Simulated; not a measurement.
Values are calculated unless marked as measured or tabulated.
The americium ion Am26+, 69 electrons, occupied as [Xe] 4f14 5f1 (not the ground configuration). Code: a radial shooting solver on a logarithmic mesh with Libxc functionals. Model: Dirac Kohn-Sham, LDA (Slater exchange, VWN5 correlation), spin-unpolarised, spherical densities, finite nucleus; open shells fill j = l - 1/2 first; Fermi nuclear charge, rms radius 5.9048 fm.

Spin-orbit splittings of the eigenvalues, e(l+1/2) - e(l-1/2), with zeta = 2 splitting/(2l+1) and mean radii in bohr:

shell  occ.  splitting (eV)  zeta (eV)  <r> j=l-1/2  <r> j=l+1/2
2p        6            4491       2994      0.04334      0.05398
3p        6            1045      697.0       0.1313       0.1504
3d       10           208.8      83.52       0.1293       0.1349
4p        6           280.8      187.2       0.2999       0.3364
4d       10           51.63      20.65       0.3307       0.3412
4f       14           14.10      4.028       0.3243       0.3293
5p        6           82.57      55.05       0.6090       0.6672
5d        0           14.76      5.905       0.6993       0.7150
5f        1           3.703      1.058       0.7703       0.7767

Time and hardware: the run behind this took 0.19 s of wall time on one thread (processor not recorded).
